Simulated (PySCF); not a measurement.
Orbital gap (eV) of eight silicon and germanium compounds: PBE beside M06-2X, computed with PySCF for isolated molecules in the bases named; differences from unrounded values. The eight are the first of their class met in an unordered collection, after screening for sound electronic states; none was chosen by its value. Each molecule has one DFT geometry for both levels.

```
molecule                                              basis  M06-2X   PBE  difference
------------------------------------------------  ---------  ------  ----  ----------
F₂H₅NOSi₂, SMILES N[SiH2]O[SiH](F)F               def2-TZVP   10.64  6.22       -4.42
C4H10Si2, SMILES C=C[Si@@H]1[SiH2]CC1             def2-TZVP    8.14  4.33       -3.82
C₄H₁₁NSi, SMILES C/C=C/[Si@H](C)N                 def2-TZVP    9.31  4.77       -4.53
CH₄FNOSi₂, SMILES F[Si@H]1N=CO[SiH2]1             def2-TZVP    8.49  4.14       -4.35
C2H5FO2Si, SMILES C1OC([SiH3])(O1)F               def2-TZVP   10.48  5.96       -4.52
AsH₅O₃Si, SMILES O[Si](O)(O)[AsH2]                def2-TZVP    9.43  5.72       -3.71
Cl2H6Si3, SMILES [SiH2]([SiH](Cl)Cl)[SiH3]        def2-TZVP    9.14  5.37       -3.77
disilinane (C₄H₁₂Si₂), SMILES C1CC[SiH2][SiH2]C1  def2-TZVP    9.37  5.74       -3.62
```

PBE lies below M06-2X in 8 and above it in 0 of the eight; the mean signed difference is -4.09 and the largest -4.53 eV.
